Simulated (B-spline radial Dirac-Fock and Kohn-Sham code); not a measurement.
## How the levels of seaborgium move as electrons are removed

Calculated with a radial B-spline solver, using Dirac-Fock energy differences between relaxed states, corrected for Breit and QED terms. Each ion is free and in its tabulated ground configuration. No correlation.

Reference: Sg, [Rn] 5f14 6d4 7s2, with M1 8734.1 eV, M2 8257.6 eV, M5 5299.9 eV, O1 607.9 eV, O3 367.9 eV, Kα1 (K-L3) 140818.9 eV, Kβ1 (K-M3) 158376.2 eV, Lℓ (L3-M1) 15189.0 eV. Shifts from it, in eV (a dash: the subshell is empty, belongs to an open shell averaged over j, or its hole state is left out as unreliable):

| ion | configuration | M1 | M2 | M5 | O1 | O3 | Kα1 | Kβ1 | Lℓ |
| --- | --- | --- | --- | --- | --- | --- | --- | --- | --- |
| Sg⁺ | [Rn] 5f14 6d3 7s2 | +10.4 | +10.4 | +10.4 | +10.4 | +10.4 | -0.07 | -0.03 | +0.03 |
| Sg²⁺ | [Rn] 5f14 6d3 7s1 | +19.8 | +19.9 | +19.9 | +19.7 | +19.8 | -0.01 | +0.05 | +0.08 |
| Sg³⁺ | [Rn] 5f14 6d3 | +30.1 | +30.1 | +30.1 | +29.9 | +30.0 | +0.12 | +0.21 | +0.12 |
| Sg⁴⁺ | [Rn] 5f14 6d2 | +43.7 | +43.7 | +43.7 | +43.4 | +43.5 | +0.07 | +0.25 | +0.21 |
| Sg⁵⁺ | [Rn] 5f14 6d1 | +58.3 | +58.3 | +58.3 | +57.8 | +57.9 | +0.02 | +0.33 | +0.32 |
| Sg⁶⁺ | [Rn] 5f14 | +73.7 | +73.8 | +73.7 | +73.1 | +73.1 | -0.02 | +0.43 | +0.46 |
| Sg²⁸⁺ | [Xe] 4f14 5d10 | +784.2 | +784.4 | +783.6 | +720.9 | +700.1 | -1.35 | +0.28 | 0.00 |
| Sg²⁹⁺ | [Xe] 4f14 5d9 | +832.0 | +832.3 | – | +760.3 | +736.9 | -1.17 | +2.59 | +1.84 |

Over this range M1 (3s) moves by +832.0 eV and Kα1 by -1.2 eV: a line is a difference of two levels that shift in the same direction.
